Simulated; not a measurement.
Consider the formal exchange of groups at a C–C bond: `SCc1ccccc1` + `C=COC` → `C=COCc1ccccc1` + CH₃SH.

Computed with an electronic-structure code on PBE0-D4/def2-TZVP structures; ΔE is electronic, products minus reactants. CCSD(T)/CBS is the MP2 limit (def2-TZVPP, def2-QZVPP) plus CCSD(T) − MP2 in def2-TZVPP, frozen cores. This one scheme is used for every species. Functionals use def2-TZVPP. Each species was taken in one conformer, which may not be the lowest.

(1) Is it downhill or uphill in electronic energy at CCSD(T)/CBS, and by how much? (Estimate.)

(2) What do these levels give: r2SCAN-D4, ωB97M-V, B2PLYP, PBE0, MP2/def2-TZVPP, SCS-MP2/def2-TZVPP, CCSD/def2-TZVPP, CCSD(T)/def2-TZVPP, HF/def2-QZVPP, HF/CBS(def2), MP2/CBS(def2), CCSD/CBS(def2)? (Estimate.)

Largest T1 diagnostic among the species: 0.012.

Answers

(1) Computed: Uphill: ΔE = +2.3 kcal/mol.

(2) The calculation gave: r2SCAN-D4 2.3, ωB97M-V 2.0, B2PLYP 1.8, PBE0 1.9, MP2/def2-TZVPP 3.3, SCS-MP2/def2-TZVPP 2.5, CCSD/def2-TZVPP 1.8, CCSD(T)/def2-TZVPP 2.2, HF/def2-QZVPP 0.3, HF/CBS(def2) 0.3, MP2/CBS(def2) 3.3, CCSD/CBS(def2) 1.9 kcal/mol.

In def2-TZVPP, CCSD(T) changes the Hartree–Fock value by +1.8 kcal/mol (the triples alone add +0.4 kcal/mol) and MP2 changes it by +2.9 kcal/mol. The D4 term adds +1.2 kcal/mol with B3LYP and +0.5 kcal/mol with PBE0; it sums over pairs of atoms, weighted by their polarisabilities, and B3LYP, whose exchange is more repulsive, gets the larger term.

B3LYP here is the variant with VWN-RPA as its local correlation; programs differ in this.

Wall times of runs on species here (6 to 20 atoms): PBE0-D4/def2-TZVPP single point (4 runs), 0.35 to 6 s each on 2 to 6 threads, plus one NVIDIA H100 GPU for 2 of the runs; PBE0-D4/def2-TZVP vibrational analysis (3 runs), 7.5 s to 2.5 min each on 2 to 4 threads, plus one NVIDIA H100 GPU for one of the runs. They ran on AMD EPYC 7R13 or Intel Xeon 6975P-C (where recorded). Some hosts and some GPUs were shared with other jobs. The program was a development build.
